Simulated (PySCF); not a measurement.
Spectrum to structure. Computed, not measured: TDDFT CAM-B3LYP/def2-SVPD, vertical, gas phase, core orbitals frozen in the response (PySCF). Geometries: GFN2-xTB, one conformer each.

```tsv
state	E (eV)	λ (nm)	f
S1	7.79	159.2	0.0001
S2	8.10	153.0	0.0058
S3	8.14	152.4	0.0049
S4	8.76	141.6	0.0073
S5	8.85	140.1	0.012
S6	8.98	138.1	0.014
S7	9.20	134.8	0.025
S8	9.28	133.6	0.0045
```

Triplets computed (Tamm–Dancoff): 6.47, 7.04, 7.05 eV.

Problem. Which candidate is it?
A. `C[SiH2]/C(F)=C/C(F)(F)F`
B. `C(F)(Cn1cccc1)F`
C. `[C@@H]1(C#N)C[C@@H](C[C@@H]1F)F`
D. `C[SiH2][Si@@H](F)C(F)(F)F`

Solution. C. Its S1, at 7.79 eV, is the highest among the candidates; the nearest of the others has S1 at 6.93 eV. S1 is HOMO-1→LUMO+1 (19%), HOMO→LUMO+5 (11%), HOMO-1→LUMO+5 (10%). Löwdin shares by element: HOMO carbon 40% or more, nitrogen 30% (atoms not listed hold the other 30%); LUMO hydrogen 36% or more, carbon 11% or more (atoms not listed hold the other 53%). At the same level the other candidates give, for their lowest levels:
- `C[SiH2][Si@@H](F)C(F)(F)F`: 6.54 eV (f 0.031); 7.37 eV (f 0.012); 7.46 eV (f 0.060); 7.90 eV (f 0.082); 8.06 eV (f 0.014); T1 5.74 eV; HOMO -10.24, LUMO -0.25 eV
- `C[SiH2]/C(F)=C/C(F)(F)F`: 6.93 eV (f 0.503); 7.00 eV (f 0.009); 7.57 eV (f 0.014); 8.15 eV (f 0.010); 8.32 eV (f 0.019); T1 4.13 eV; HOMO -9.77, LUMO -0.05 eV
- `FC(F)Cn1cccc1`: 6.19 eV (f 0.064); 6.32 eV (f 0.056); 6.58 eV (f 0.028); 6.92 eV (f 0.044); 7.08 eV (f 0.015); T1 4.33 eV; HOMO -7.69, LUMO 1.27 eV

Run times: 4 timed runs behind this (TDDFT CAM-B3LYP/def2-SVPD; inputs of 14 to 16 atoms) needed 58 s to 1.7 min of wall time each, on one thread of Arm Neoverse V1 or Arm Neoverse V2 (where recorded). Some hosts were shared with other jobs.
